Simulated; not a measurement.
A made-up structure of C2H3BO, singlet:

```json
{"atom": "C1", "x (Å)": "-0.5035", "y (Å)": "0.9137", "z (Å)": "-0.2192"}
{"atom": "C2", "x (Å)": "0.3545", "y (Å)": "0.0694", "z (Å)": "0.3507"}
{"atom": "B3", "x (Å)": "0.4015", "y (Å)": "-1.4029", "z (Å)": "-0.0109"}
{"atom": "O4", "x (Å)": "0.4388", "y (Å)": "-2.5724", "z (Å)": "-0.2981"}
{"atom": "H5", "x (Å)": "-1.2133", "y (Å)": "0.5894", "z (Å)": "-0.9724"}
{"atom": "H6", "x (Å)": "-0.0601", "y (Å)": "-0.0375", "z (Å)": "1.3204"}
{"atom": "H7", "x (Å)": "1.0484", "y (Å)": "0.4380", "z (Å)": "1.1013"}
```

It is relaxed with PBE-D4/def2-SVP and then PBE0-D4/def2-TZVP. Atoms count as bonded within 1.22 times the sum of their covalent radii (H–H: 0.88 Å). The end point is not checked to be a true minimum.

Task: Does its bonding change? (Judge from chemistry; the calculation decides.)

Result: The calculation gives: Yes. Formed: C1–B3; broken: C2–B3.

Where it ends: The first stage lowers the energy by 1.23 eV in 9 steps. It ends as C₂H₃BO ([CH2][CH][B][O]):
C1  (-0.323, -0.162, -0.113)
C2  (0.152, 0.389, 1.003)
B3  (0.309, -1.391, -0.741)
O4  (0.810, -2.366, -1.239)
H5  (-1.191, 0.276, -0.598)
H6  (-0.308, 1.268, 1.441)
H7  (1.017, -0.015, 1.519)
(Å)

Labels in which every atom is bracketed show which atoms are joined, not bond orders.

For scale, one of the runs: PBE0-D4/def2-TZVP relaxation, 142 basis functions, launched by `dft run in.yaml --threads 2 --pin off --events-out ev --progress --plain --max-ram 4352MiB`. The run took about 53 s on 2 CPU threads of an Arm Neoverse V2 (shared host).
